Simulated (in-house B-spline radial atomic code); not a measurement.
Radial electron density of Po+, [Xe] 4f14 5d10 6s2 6p3. Method: scalar-relativistic (X2C) SCAN, spin-polarised, spherical fractional occupations, Fermi nucleus of rms radius 5.5628 fm. Calculated with a B-spline radial code for spherical atoms.

One-electron X2C: radii and densities carry no picture-change correction, so inner-shell <1/r> comes out high (for 1s by about 2 % at Z = 33, 5 % at 54, 10 % at 75, 30 % at 118) and <r> low.

Columns: r (bohr), 4πr²n(r) (electrons per bohr), bar.

```
0.000238    3.769 #
0.000298    5.086 #
0.000373    6.821 ##
0.000467    9.102 ###
0.000584    12.07 ###
0.000731    15.93 ####
0.000915    20.89 ######
 0.00114    27.05 #######
 0.00143    34.97 ##########
 0.00179    44.59 ############
 0.00224    56.01 ################
 0.00281    69.25 ###################
 0.00351    83.38 #######################
  0.0044    97.86 ###########################
  0.0055    110.7 ###############################
 0.00689    120.2 #################################
 0.00862    124.2 ##################################
  0.0108    121.7 ##################################
  0.0135    114.1 ################################
  0.0169    105.9 #############################
  0.0211    104.3 #############################
  0.0265    115.2 ################################
  0.0331    136.5 ######################################
  0.0414    156.4 ###########################################
  0.0519    158.7 ############################################
  0.0649    141.1 #######################################
  0.0812    125.2 ###################################
   0.102    133.3 #####################################
   0.127    150.3 ##########################################
   0.159    138.6 ######################################
   0.199    101.2 ############################
   0.249    86.66 ########################
   0.312    100.7 ############################
    0.39    95.83 ###########################
   0.489    62.29 #################
   0.612    36.69 ##########
   0.765    28.87 ########
   0.958    23.71 #######
     1.2    15.18 ####
     1.5    8.498 ##
    1.88    4.914 #
    2.35    2.992 #
    2.94    1.548 
    3.68   0.5898 
     4.6   0.1457 
    5.76  0.02148 
    7.21 0.001603 
    9.03 6.292e-05
```

On this grid the curve has 4 maxima, near 0.00862, 0.0519, 0.127, 0.312 bohr.

The 6p up radial function P(r) = rR(r), positive near the nucleus:

```csv
r (bohr),P
0.000584,0.0007367
0.000915,0.001378
0.00143,0.002617
0.00224,0.005054
0.00351,0.009814
0.0055,0.01887
0.00862,0.03517
0.0135,0.06121
0.0211,0.09369
0.0331,0.1115
0.0519,0.06702
0.0812,-0.0641
0.127,-0.1516
0.199,0.02357
0.312,0.2177
0.489,-0.07771
0.765,-0.3365
1.2,0.1231
1.88,0.6641
2.94,0.6006
4.6,0.2104
7.21,0.02296
```

Cost: the calculation behind this took 0.7 s of wall time on one thread (processor not recorded).
